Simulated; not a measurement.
Ideal-gas functions of C4H4Si (`C#C[SiH2]C#C`) at 298.15 K and 1 bar, from a frequency run at PBE0-D4/def2-TZVP.

Molar mass 80.16 g/mol, point group C2v (symmetry number 2), electronic degeneracy 1, moments of inertia 53.001, 227.264, 274.332 u Å². Harmonic wavenumbers (cm⁻¹, unscaled): 96, 218, 234, 237, 392, 615, 619, 673, 729, 730, 735, 735, 742, 860, 941, 2168, 2168, 2249, 2250, 3466, 3466.

Use S(trans) = R[1.5 ln M + 2.5 ln T − 1.1517]; rotational temperatures θ = 24.2544 K / I; S(rot) = R[ln(√π/σ · √(T³/θAθBθC)) + 1.5]; for each mode x = 1.438777 ν̃/T, S = R[x/(eˣ − 1) − ln(1 − e⁻ˣ)] and H = RT x/(eˣ − 1); 1 cm⁻¹ = 0.0119627 kJ/mol; R = 8.31446 J/(mol·K).

Task: By hand: the entropy, in J/(mol·K).

Result: Translation 163.5. Rotation: θ = 0.4576, 0.1067, 0.0884 K, giving 105.2. Vibration, mode by mode: 14.79, 8.27, 7.73, 7.64, 4.15, 1.78, 1.75, 1.42, 1.14, 1.14, 1.12, 1.12, 1.09, 0.68, 0.50, 0.00, 0.00, 0.00, 0.00, 0.00, 0.00, in all 54.3. Electronic 0.0. Sum 323.0 J/(mol·K).

Task: By hand: H − E and G − E in kJ/mol, counted from the electronic energy.

Result: Zero-point energy ½ × 24323 × 0.0119627 = 145.5; thermal vibration 9.6; translation, rotation and pV give 4 RT = 9.9. H − E = 165.0 kJ/mol, and G − E = 165.0 − 298.15 × 323.0/1000 = 68.7 kJ/mol.

Vibration gives 17 % of the entropy, 14.8 J/(mol·K) of it from the mode under 150 cm⁻¹: soft modes count most, and the harmonic formula is weakest for them.

Wall-clock times of runs on this molecule (9 atoms): PBE0-D4/def2-TZVP relaxation, 41 s; PBE0-D4/def2-TZVP vibrational analysis, 4.6 min. They ran on 2 threads (processor not recorded). The program was a development build.
